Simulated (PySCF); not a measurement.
PySCF input:

```python
from pyscf import gto, scf, dft

mol = gto.M(
    atom='''
    In   -0.00000000   -0.00000000   -0.61884241
    Cl    0.00000000    0.00000000    1.78372224
    ''',
    basis='def2-tzvpd',
    ecp='def2-tzvp',
    charge=0,
    spin=2,
    symmetry='C2v',
    verbose=4,
)

mf = dft.UKS(mol, xc='mn15').density_fit(auxbasis='def2-universal-jkfit')
mf.grids.level = 4
mf.conv_tol = 1e-9
mf.max_cycle = 100
mf.max_memory = 1500
mf.kernel()
if not mf.converged:
    mf = mf.newton()
    mf.kernel(mf.make_rdm1())
mf.analyze()
```

Predict the final energy.

-649.79209 Eh (MN15/def2-TZVPD).

This is an excited triplet: at this geometry the singlet lies 3.24 eV lower at CCSD(T)/CBS(def2-TZVPPD,def2-QZVPPD).
